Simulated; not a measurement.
A set of 12 reactions (isomerisation), with CCSD(T)/CBS values in kJ/mol:

| reaction | ΔE |
| --- | --- |
| `C=C([SiH3])[SiH2]O` → `O[Si]1([SiH3])CC1` | 42.1 |
| `N=C(N)O` → `NC(N)=O` | -69.9 |
| `[CH3][Al]([CH3])[CH2]O` → `C[CH](C)[AlH][OH]` | -156.6 |
| `C=C1OC=C[SiH2]1` → `C=C1C=C([SiH3])O1` | 137.3 |
| `C[CH2][AlH][CH2]N` → `CN(C)[CH2][AlH2]` | 68.5 |
| `C=N/C(O)=C/F` → `N/C=C1\OC1F` | 57.4 |
| `O[SiH2][Se][SiH3]` → `O[SiH2][SiH2][SeH]` | 76.9 |
| `C=C(F)N[SiH3]` → `C=C(F)[SiH2]N` | -28.9 |
| `[CH3][GeH]([NH2])[OH]` → `[NH2][GeH2][CH2]O` | 152.4 |
| `SC1OC[SiH2]1` → `CC(=S)[SiH2]O` | -224.5 |
| `C=N/C(O)=C/F` → `N#CC(F)CO` | -86.4 |
| `OC1BC=C1` → `OCC1=CB1` | 3.1 |

Computed with an electronic-structure code on PBE0-D4/def2-TZVP structures; ΔE is electronic, products minus reactants. CCSD(T)/CBS adds triple-zeta CCSD(T) − MP2 to the extrapolated MP2 energy (def2 sets, frozen cores). Double bonds are as drawn, so ΔE can hold a change between cis and trans. DFT in def2-TZVPP. B3LYP here is the variant with VWN-RPA as its local correlation; programs differ in this. For Ge, Se outer-core shells are correlated without core-valence functions, which leaves a few kJ/mol of doubt a bond. Scalar relativity is left out up to krypton. One conformer a species, not always the lowest.

(1) Give the mean, mean absolute and largest difference (level minus CCSD(T)/CBS, kJ/mol) for: PBE0-D4, B3LYP-D4, ωB97X-V, B2PLYP, r2SCAN, PBE0, B3LYP, HF/def2-TZVPP, SCS-MP2/def2-TZVPP, CCSD/def2-TZVPP, CCSD(T)/def2-TZVPP, MP2/def2-QZVPP, MP2/CBS(def2), CCSD/CBS(def2). (Best estimate.)

The largest T1 diagnostic in the set is 0.015, for `CC(=S)[SiH2]O` (customary mark 0.02).

CCSD(T)/CBS is a level of theory with its own doubt, and the functionals carry their triple-zeta basis error, so these figures describe this set and don't rank the functionals.

Answers

(1) Computed: 
| level | mean | mean absolute | largest |
| --- | --- | --- | --- |
| PBE0-D4 | -0.2 | 11.9 | -27.7 |
| B3LYP-D4 | 0.8 | 6.5 | 20.8 |
| ωB97X-V | -1.0 | 8.6 | 25.2 |
| B2PLYP | -0.8 | 2.9 | -8.2 |
| r2SCAN | 0.3 | 9.0 | 24.0 |
| PBE0 | -0.5 | 12.4 | -29.2 |
| B3LYP | 0.3 | 6.5 | 18.3 |
| HF/def2-TZVPP | 0.3 | 13.2 | 31.5 |
| SCS-MP2/def2-TZVPP | -2.2 | 6.6 | -21.4 |
| CCSD/def2-TZVPP | -0.9 | 3.2 | -11.3 |
| CCSD(T)/def2-TZVPP | -0.6 | 2.1 | -5.8 |
| MP2/def2-QZVPP | -2.0 | 5.5 | -13.8 |
| MP2/CBS(def2) | -1.8 | 5.5 | -12.1 |
| CCSD/CBS(def2) | -0.3 | 1.8 | -5.5 |

Wall-clock times of runs on species here (8 to 15 atoms): PBE0-D4/def2-TZVPP single point (23 runs), 1.3 to 4.9 s each; B3LYP-D4/def2-TZVPP single point (23 runs), 1.6 to 8 s each; wB97X-V/def2-TZVPP single point (23 runs), 3.5 to 12 s each; PBE0-D4/def2-TZVP relaxation (22 runs), 11 s to 2.1 min each; CCSD(T)/def2-TZVPP single point (23 runs), 29 s to 16 min each; PBE0-D4/def2-TZVP vibrational analysis (12 runs), 42 s to 5.3 min each. They ran on 2 to 4 threads of various AMD EPYC, Arm Neoverse and Intel Xeon processors (where recorded). Some hosts were shared, so the times are rough. The program was a development build.
